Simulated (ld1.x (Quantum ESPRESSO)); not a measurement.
**Logarithmic derivatives: europium, PAW**

europium (Eu), PAW, made with ld1.x (Quantum ESPRESSO) 7.5 (PBE, scalar-relativistic). Core [Kr], reference 4d10 4f7 5s2 5p6 5d0 6s1.75 6p0.25. Waves: 5s (bound): rcut 1.80, rcutus 2.40 bohr; 6s (bound): rcut 1.80, rcutus 2.40 bohr; 5p (bound): rcut 2.15, rcutus 2.40 bohr; 6p (bound): rcut 2.15, rcutus 2.40 bohr; 4d (bound): rcut 0.90, rcutus 1.00 bohr; 5d (bound, empty): rcut 0.90, rcutus 1.00 bohr; 4f (bound): rcut 1.05, rcutus 1.25 bohr; 4f channel at 1.6 Ry: rcut 1.05, rcutus 1.25 bohr. Local part: all-electron potential smoothed inside 2.35 bohr (lloc = -1). Core correction: Bessel-smoothed model core, default radius (core density twice the valence density). Augmentation charge: BESSEL, radius 0.75 bohr.

The phase is arctan(r·u′/u) with u = r·R(r), unwrapped; energies in Ry, scanned from -12 to 5 Ry. A pole is an energy at which the radial function vanishes at the test radius. The pseudo phase is shifted by a multiple of π to meet the all-electron one at the reference energy, and phase errors are pseudo minus all-electron; the curves can meet again beyond the range given. Levels narrower than the energy grid can be missing from the lists of poles.

```
channel  radius (bohr)  reference energy (Ry)  poles, all-electron  poles, pseudo  unbroken range about the reference energy with phases within 0.05 rad  phase error 1 Ry above the reference energy (rad)
      s           2.59                  -0.28          -3.13, 4.49    -3.13, 4.66                                                        the whole range                                             +0.004
      p           2.59                  -0.10                -1.35   -2.41, -1.36                                                            -2.0 to 1.6                                             -0.005
      d           2.59                  -0.13                 1.27           1.28                                                              below 3.7                                             +0.001
      f           2.59                  -0.22          -0.14, 4.59    -0.14, 4.64                                                        the whole range                                             +0.000
```

The ghost test of this file was not conclusive. Its overlap operator is not positive definite in a basis up to 400 Ry (lowest eigenvalue p -0.53), so the file is unfit for use: the generalised eigenproblem breaks down once the basis is large enough, and its test numbers describe a broken file.

Phases in the s channel:

```csv
E (Ry),all-electron,pseudo
-12.00,1.452,1.452
-11.52,1.450,1.450
-11.04,1.446,1.446
-10.56,1.443,1.443
-10.08,1.440,1.440
-9.60,1.436,1.436
-9.12,1.431,1.431
-8.64,1.427,1.427
-8.16,1.421,1.421
-7.68,1.415,1.415
-7.20,1.408,1.409
-6.72,1.400,1.401
-6.24,1.391,1.391
-5.76,1.379,1.379
-5.28,1.363,1.363
-4.80,1.340,1.341
-4.32,1.301,1.301
-3.84,1.187,1.188
-3.36,-1.127,-1.128
-2.88,-1.676,-1.676
-2.40,-1.755,-1.755
-1.92,-1.806,-1.806
-1.44,-1.858,-1.858
-0.96,-1.926,-1.926
-0.48,-2.030,-2.030
0.00,-2.224,-2.224
0.48,-2.667,-2.666
0.96,-3.523,-3.517
1.44,-4.126,-4.120
1.92,-4.381,-4.376
2.40,-4.508,-4.503
2.88,-4.583,-4.577
3.36,-4.634,-4.628
3.84,-4.672,-4.665
4.32,-4.703,-4.695
4.80,-4.729,-4.720
```

The calculation behind this took 2.1 s on one thread (processor not recorded).
